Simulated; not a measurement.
Reaction (substitution at a C–Sb bond): `C[S][SbH][CH3]` + `BSC(O)O` → `BSC(O)OC` + `C[S][SbH2]`

Program: an electronic-structure code. Geometries: PBE0-D4/def2-TZVP. ΔE: electronic, gas phase. CBS: MP2 limit from def2 TZ/QZ plus the TZ coupled-cluster correction, frozen cores. Functionals use def2-TZVPP. def2 core potentials past Kr. For Sb outer-core shells are correlated without core-valence functions, which leaves a few kJ/mol of doubt a bond. One conformer a species, not always the lowest.

```json
{"level": "r2SCAN-D4", "ΔE (kcal/mol)": "15.2"}
{"level": "CCSD(T)/def2-TZVPP", "ΔE (kcal/mol)": "15.4"}
{"level": "HF/def2-QZVPP", "ΔE (kcal/mol)": "13.0"}
{"level": "MP2/CBS(def2)", "ΔE (kcal/mol)": "19.1"}
```

What does CCSD(T)/CBS give? (Best estimate.)

The program gave: +17.0 kcal/mol. The listed levels differ from it by -1.8, -1.6, -4.0, 2.1 kcal/mol.

Largest T1 diagnostic among the species: 0.014.

In def2-TZVPP, CCSD(T) changes the Hartree–Fock value by +2.6 kcal/mol (the triples alone add +0.3 kcal/mol) and MP2 changes it by +4.7 kcal/mol.

CCSD(T)/CBS has its own doubt, a few kJ/mol and more with outer-core shells, so smaller differences from it don't rank the levels.

Wall-clock time of a run on species here: PBE0-D4/def2-TZVP vibrational analysis, 2.2 min. It ran on 2 threads of Arm Neoverse V1. Shared host; development build.
